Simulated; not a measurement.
**Ligand exchange: SiH2(CH3)2 + IBr → SiH(CH3)2I + HBr**

Species: SiH2(CH3)2 (dimethylsilane), singlet; IBr (iodine monobromide), singlet; SiH(CH3)2I, singlet; HBr, singlet. The partners trade H for I: Si–H and Br–I bonds give way to Si–I and Br–H.

Shapes, held fixed at every level: PBE0-D4/def2-TZVP. Programs: an electronic-structure code. The zero-point and thermal change to 298 K, harmonic and unscaled (PBE0-D4/def2-TZVP), is -1.2 kJ/mol.

Question: Estimate ΔH(298 K) of this reaction.

Answer: The highest level, CCSD(T)/def2-TZVPP, gives ΔH(298 K) = -146.0 kJ/mol; the levels span -146.4 to -130.8. The column of differences is taken from that level and isn't an error. No measured value is set beside it here. For atoms past krypton def2 sets carry core potentials with scalar relativity. Relativity is left out for Br unless named. Correlated rows may include outer-core shells of Br, I, which these sets cover unevenly. Core time is wall time times threads, on shared x86 and Arm servers, and rough.

| level | kind | ΔH(298 K) (kJ/mol) | less CCSD(T)/def2-TZVPP | core time (sum over the molecules) |
| --- | --- | --- | --- | --- |
| HF/def2-SVP | Hartree–Fock | -143.3 | +2.7 | – |
| SPW92/def2-TZVPP | LDA | -140.9 | +5.1 | 9.6 s |
| PBE-D4/def2-TZVPP | GGA | -130.8 | +15.2 | 17 s |
| r2SCAN-D4/def2-TZVPP | meta-GGA | -141.2 | +4.8 | 30 s |
| BHLYP-D4/def2-TZVPP | global hybrid | -136.5 | +9.5 | 20 s |
| r2SCAN0-D4/def2-TZVPP | global hybrid | -146.4 | -0.4 | 31 s |
| CCSD(T)/def2-SVP | coupled cluster or CI | -144.3 | +1.7 | 31 s |
| CCSD(T)/def2-TZVPP | coupled cluster or CI | -146.0 | 0.0 | 11 min |

Timing: 32 timed runs behind this (inputs of 2 to 11 atoms) needed 0.3 s to 3.8 min of wall time each (median 1.8 s), on 2 to 4 threads of AMD EPYC 7R13 or Arm Neoverse V2 (where recorded). For example: CCSD(T)/def2-SVP single point (4 runs), 0.45 to 7 s each; PBE0-D4/def2-TZVP vibrational analysis (4 runs), 3.5 s to 2.9 min each. Each time covers all that its run computed. Some hosts were shared, and the program was a development build.
